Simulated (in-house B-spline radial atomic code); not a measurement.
Ionisation energies along the 50-electron series, configuration [Kr] 4d10 4f4, as differences of self-consistent energies. Dirac energy differences include first-order Breit, QED and recoil terms. NIST's values go from ground level to ground level; the uncertainty of those that are theory runs from under 0.1 % in few-electron ions to several per cent in heavy many-electron ones. Computed with a B-spline radial code for spherical atoms: Dirac-Hartree-Fock, average of the configuration, finite nuclei.

```csv
ion,configuration after,ionisation energy (eV),IE/(q+1)² (eV),Breit and QED recoil part (eV),tabulated value (eV),computed minus tabulated (eV)
Tl31+,[Kr] 4d10 4f3,1148.5,1.1216,0.018926,1170,-21.5
Pb32+,[Kr] 4d10 4f3,1215.5,1.1161,0.0028093,1240,-24.5
Bi33+,[Kr] 4d10 4f3,?,?,?,?,?
Po34+,[Kr] 4d10 4f3,?,?,?,?,?
At35+,[Kr] 4d10 4f3,1426.8,1.1009,-0.054644,1450,-23.2
Rn36+,[Kr] 4d10 4f3,1500.6,1.0962,-0.07697,1520,-19.4
Fr37+,[Kr] 4d10 4f3,1576.2,1.0916,-0.10092,1600,-23.8
Ra38+,[Kr] 4d10 4f3,1653.5,1.0871,-0.12655,1680,-26.5
Ac39+,[Kr] 4d10 4f3,1732.6,1.0828,-0.15388,1750,-17.4
```

Q: Fill in the row of Bi33+.

A: ionisation energy (eV): 1284.2; IE/(q+1)² (eV): 1.1109; Breit and QED recoil part (eV): -0.014801; tabulated value (eV): 1310; computed minus tabulated (eV): -25.8.

Q: Fill in the row of Po34+.

A: ionisation energy (eV): 1354.6; IE/(q+1)² (eV): 1.1058; Breit and QED recoil part (eV): -0.033946; tabulated value (eV): 1380; computed minus tabulated (eV): -25.4.

Where a p, d or f electron is removed, the computed value is a mean over both j, so part of the spin-orbit splitting enters the gap to the tabulated one, beside averaging over terms, missing correlation and the tabulated value's own uncertainty.

Timing: 18 timed runs behind this took 0.58 to 1.3 s of wall time each (median 0.89 s), on one thread (processor not recorded).
